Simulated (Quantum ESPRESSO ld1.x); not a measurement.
The aim is neutral uranium in [Rn] 5f3 6d1 7s2. This ld1.x (Quantum ESPRESSO 7.5) run was made with `OMP_NUM_THREADS=1 ld1.x < ld1.in > ld1.out`. Can the result be used? Name any fault.

```
 &input
    zed=92.0,
    iswitch=1,
    rel=1,
    dft='BLYP',
    config='[Rn] 5f3 6d1 7s2',
    rmax=1000.0,
    prefix='ld1',
    max_out_wfc=37,
    file_charge='ld1.rho',
 /
```

Output (excerpt):

```
     Program LD1 v.7.5 starts

     --------------------------- All-electron run ----------------------------

     scalar relativistic calculation

     atomic number is 92.00
     dft =BLYP   lsd =0 sic =0 latt =0  beta=0.20 tr2=1.0E-14
     Exchange-correlation= BLYP
                           (   1   3   1   3   0   0   0)
     mesh =2429 r(mesh) = 994.47148 a.u. xmin = -8.00 dx = 0.00800
     1 Ry =  13.60569312 eV, c = 137.03599908

     n l     nl                  e(Ry)          e(Ha)          e(eV)
     1 0     1S 1( 2.00)     -8534.6963     -4267.3481   -116120.4584
     2 0     2S 1( 2.00)     -1595.7599      -797.8799    -21711.4194
     2 1     2P 1( 6.00)     -1324.7869      -662.3934    -18024.6437
     3 0     3S 1( 2.00)      -402.8698      -201.4349     -5481.3225
     3 1     3P 1( 6.00)      -327.6963      -163.8481     -4458.5352
     4 0     4S 1( 2.00)      -102.6332       -51.3166     -1396.3962
     4 1     4P 1( 6.00)       -78.0935       -39.0467     -1062.5157
     3 2     3D 1(10.00)      -262.7193      -131.3597     -3574.4786
     5 0     5S 1( 2.00)       -22.7906       -11.3953      -310.0825
     5 1     5P 1( 6.00)       -15.2087        -7.6044      -206.9255
     4 2     4D 1(10.00)       -53.4746       -26.7373      -727.5593
     6 0     6S 1( 2.00)        -3.5035        -1.7518       -47.6682
     5 2     5D 1(10.00)        -7.2533        -3.6266       -98.6860
     4 3     4F 1(14.00)       -27.3771       -13.6885      -372.4838
     6 1     6P 1( 6.00)        -1.6915        -0.8458       -23.0145
     5 3     5F 1( 3.00)        -0.2282        -0.1141        -3.1046
     6 2     6D 1( 1.00)        -0.1590        -0.0795        -2.1632
     7 0     7S 1( 2.00)        -0.3011        -0.1506        -4.0972

     final scf error:  6.4E-15 reached in  27 iterations

     Etot =  -55960.665666 Ry,  -27980.332833 Ha, -761383.644012 eV

     Ekin =   65908.447836 Ry,   32954.223918 Ha,  896730.115465 eV
     Encl = -141744.997241 Ry,  -70872.498620 Ha,-1928538.934181 eV
     Eh   =   20822.026528 Ry,   10411.013264 Ha,  283298.103135 eV
     Exc  =    -946.142789 Ry,    -473.071394 Ha,  -12872.928432 eV
```

Answer. Yes, it can be used (harmless). The line at issue: rmax=1000.0. The energy moves by less than 1e-5 hartree against the default mesh (-27980.333 hartree).

Run times: of two timed runs behind this, the shorter took 0.87 s of wall time and the longer 0.9 s, on one thread of Intel Xeon at 2.6 GHz. The hosts were shared with other jobs, which can slow a run.
